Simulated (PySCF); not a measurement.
H2O4P, charge -1, triplet, geometry from GFN2-xTB of the parent state (a state made from the parent by changing its charge; the spin is typed, not shown lowest) (a gas-phase anion, which may not be bound at this level); PySCF with PBE0/def2-SV(P).

The PySCF input:
```python
from pyscf import gto, scf, dft

mol = gto.Mole()
mol.atom = '''
    O    -0.73258577   -0.86330336   -1.09622209
    P    -0.17192391   -0.04474574    0.00845630
    O    -0.95567887    0.42390753    1.17926153
    O     0.57216228    1.30036219   -0.64777800
    O     1.18919144   -0.84194384    0.56114357
    H     0.58656079    1.86826353    0.11749772
    H     1.40758525   -1.34925754   -0.21558233
'''
mol.basis = 'def2-sv(p)'
mol.charge = -1
mol.spin = 2
mol.verbose = 5
mol.build()

mf = dft.ROKS(mol)
mf.xc = 'pbe0'
mf.kernel()
mf.analyze()
```

What the program printed (banner, timings and long lists left out):

```
PySCF version 2.14.0

[INPUT] verbose = 5
[INPUT] max_memory = 4000
[INPUT] num. atoms = 7
[INPUT] num. electrons = 50
[INPUT] charge = -1
[INPUT] spin (= nelec alpha-beta = 2S) = 2
[INPUT] symmetry False subgroup None
[INPUT] Mole.unit = angstrom
[INPUT] Symbol           X                Y                Z      unit          X                Y                Z       unit  Magmom
[...]
[INPUT] ---------------- BASIS SET ----------------
[INPUT] l, kappa, [nprim/nctr], expnt,             c_1 c_2 ...
[INPUT] P
[...]
                                1203.681359       0.043007628959
                                273.44227031      0.19363986252
                                76.655541517      0.49651693399
                                23.516927435      0.44983262479
[...]
                                4.2770343323      -0.57649840368
                                1.6940256888      -0.54239583865
[...]
                                51.27415503       0.065409765745
                                15.921595892      0.24033730279
                                5.5069913481      0.46318321788
                                1.9537719426      0.37392563382
[...]
[INPUT] H
[...]
                                1.9622572         0.13796524
                                0.44453796        0.47831935
[...]
[INPUT] O
[...]
                                340.87010191      -0.03989003923
                                77.363135167      -0.17853911985
                                21.47964494       -0.46427684959
                                6.6589433124      -0.44309745172
[...]
                                3.863550544       0.23094120765
                                1.0480920883      0.51375311064
[...]
nuclear repulsion = 266.795789256003
number of shells = 36
number of NR pGTOs = 140
number of NR cGTOs = 78
basis = def2-sv(p)
ecp = {}

******** <class 'pyscf.dft.roks.ROKS'> ********
method = ROKS
initial guess = minao
damping factor = 0
level_shift factor = 0
DIIS = <class 'pyscf.scf.diis.CDIIS'>
diis_start_cycle = 1
diis_space = 8
diis_damp = 0
SCF conv_tol = 1e-09
SCF conv_tol_grad = None
SCF max_cycles = 50
direct_scf = True
direct_scf_tol = 1e-13
num. doubly occ = 24  num. singly occ = 2
XC library pyscf.dft.libxc version 7.1.2
    S. Lehtola, C. Steigemann, M. J. T. Oliveira, and M. A. L. Marques,  SoftwareX 7, 1–5 (2018)
XC functionals = pbe0
    C. Adamo and V. Barone,  J. Chem. Phys. 110, 6158 (1999)
[...]
converged SCF energy = -642.528244328502
Total Energy =                        -642.528244328501842
[...]
2 O 3s           0.00084   0.14402   0.17209
2 O 2px          0.00022  -0.00276  -0.00082
2 O 2py         -0.00101   0.00076   0.00112
2 O 2pz          0.00140   0.00225   0.00217
2 O 3px          0.00491   0.05561   0.07759
2 O 3py         -0.01442  -0.04215  -0.03751
2 O 3pz          0.00901  -0.09712  -0.10080
2 O 3dxy        -0.05136  -0.13379  -0.20403
2 O 3dyz         0.00427   0.21502   0.28198
2 O 3dz^2        0.02567   0.19539   0.31026
2 O 3dxz         0.02864  -0.43831  -0.43826
2 O 3dx2-y2      0.04762   0.16215   0.04182
3 O 1s           0.00042   0.00011   0.00008
3 O 2s           0.00014  -0.00046   0.00025
3 O 3s          -0.08886  -0.03110  -0.00916
3 O 2px          0.00111  -0.00022  -0.00000
3 O 2py         -0.00201   0.00051   0.00019
3 O 2pz         -0.00271  -0.00188   0.00127
3 O 3px          0.06441   0.01335  -0.00356
3 O 3py          0.12544   0.06823  -0.00227
3 O 3pz          0.00607   0.01290   0.00515
3 O 3dxy        -0.38299  -0.12476  -0.00389
3 O 3dyz         0.41428   0.22842  -0.01378
3 O 3dz^2        0.23629   0.12793  -0.02022
3 O 3dxz         0.18326   0.05403  -0.01257
3 O 3dx2-y2      0.16161   0.08545   0.00615
4 O 1s          -0.00042   0.00011  -0.00008
4 O 2s          -0.00014  -0.00046  -0.00025
4 O 3s           0.08886  -0.03110   0.00916
4 O 2px         -0.00024   0.00023   0.00003
4 O 2py         -0.00236  -0.00051   0.00019
4 O 2pz         -0.00265   0.00188   0.00127
4 O 3px         -0.11642   0.04360   0.00468
4 O 3py          0.07838  -0.05341  -0.00014
4 O 3pz          0.01497  -0.01570   0.00475
4 O 3dxy        -0.35433   0.15021  -0.00702
4 O 3dyz        -0.24496   0.16379   0.00746
4 O 3dz^2       -0.27888   0.14429   0.02250
4 O 3dxz         0.30514  -0.13376  -0.01406
4 O 3dx2-y2      0.27823  -0.07889  -0.00155
5 H 1s          -0.01335  -0.00539   0.00086
5 H 2s           0.04185   0.02815   0.00463
6 H 1s           0.01335  -0.00539  -0.00086
6 H 2s          -0.04185   0.02815  -0.00463
 ** Mulliken pop on meta-lowdin orthogonal AOs  **
 ** Mulliken pop  **
 ** Mulliken atomic charges  **
charge of    0O =     -0.65380
charge of    1P =      1.59769
charge of    2O =     -0.65395
charge of    3O =     -0.67998
charge of    4O =     -0.67996
charge of    5H =      0.03501
charge of    6H =      0.03499

WARN: System has nonzero charge -1; the dipole moment is origin-dependent.
Location of origin: [0. 0. 0.]

Dipole moment(X, Y, Z, Debye): -1.21574, -0.31684,  0.05915
```
